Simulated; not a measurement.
The numbers below are computed, except where a source is named.
The dubnium ion Db3+, 102 electrons, occupied as [Rn] 5f14 6d2. Level of theory: Dirac Kohn-Sham, PBEsol, spin-unpolarised, spherical densities, point nucleus; open shells fill j = l - 1/2 first (a radial shooting solver on a logarithmic mesh with Libxc functionals).

Normalised radial functions P(r) = r R(r) (large component), r in bohr:

r,6s1/2,6p3/2
0.00161,0.1388,0.0049
0.00254,0.1601,0.0109
0.004008,0.1656,0.0234
0.006323,0.1357,0.0477
0.009977,0.0479,0.0899
0.01574,-0.0989,0.1482
0.02483,-0.2298,0.1900
0.03918,-0.1665,0.1309
0.06232,0.1744,-0.0955
0.09832,0.3037,-0.2564
0.1551,-0.2509,0.0598
0.2448,-0.3031,0.3438
0.3862,0.6015,-0.2725
0.6093,-0.0419,-0.3565
0.9613,-1.1421,0.6757
1.517,-0.6885,0.9203
2.393,-0.1140,0.3641
3.775,-0.0039,0.0435
5.957,0.0000,0.0009

6s1/2: eigenvalue -110.39 eV, 5 radial nodes at r = 0.0118, 0.0505, 0.131, 0.285, 0.601 bohr, <r> = 1.11 bohr, 90 % of the charge inside 1.57 bohr. 6p3/2: eigenvalue -58.360 eV, 4 radial nodes at r = 0.0528, 0.147, 0.330, 0.723 bohr, <r> = 1.47 bohr, 90 % of the charge inside 2.11 bohr.

Run time: the calculation behind this took 0.32 s of wall time on one thread (processor not recorded).
